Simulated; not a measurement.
Dipole-allowed excitations along the series with 79 electrons in [Xe] 4f14 5d10 6s1. Calculated with a radial shooting solver on a logarithmic mesh with Libxc functionals: scalar-relativistic Kohn-Sham, LDA (Slater exchange, Perdew-Wang correlation), spin-polarised, spherical densities, finite nucleus; open shells are filled with parallel spins first (spin-orbit coupling, left out, can overturn this in heavy ions); Fermi nuclear charge, rms radius of each element as measured or else 0.836 A^(1/3) + 0.57 fm. Time-dependent linear response with the Hartree and adiabatic LDA kernel, continuum included through the Sternheimer equations, no spin-orbit coupling, so fine structure and intercombination lines are absent. Lines are the poles of the dipole polarisability below minus the highest occupied eigenvalue, found on a grid refined at the orbital gaps; the lowest seven at most are given, and weak or close lines can be missed. The first line takes the name of the lowest orbital gap if no other gap lies below it; otherwise a line is named after a gap within 0.6 % of it, if that gap stands alone.

| species | -e(HOMO) (eV) | lowest orbital gap (eV) | first line (eV) | f | strongest line (eV) | its f | static alpha (bohr^3) |
|---|---|---|---|---|---|---|---|
| Bk18+ | 357.29 | 6s-6p 50.692 | 52.013 (6s-6p) | 0.985 | 160.60 (unassigned) | 1.04 | 0.6605 |
| Cf19+ | 387.03 | 6s-6p 54.245 | 55.610 (6s-6p) | 0.994 | 174.90 (unassigned) | 6.05 | 0.5939 |
| Es20+ | 417.84 | 6s-6p 57.964 | 59.373 (6s-6p) | 1.00 | 176.66 (unassigned) | 8.08 | 0.5358 |

Run times: 3 timed runs behind this needed 13 to 15 s of wall time each, on one thread (processor not recorded).
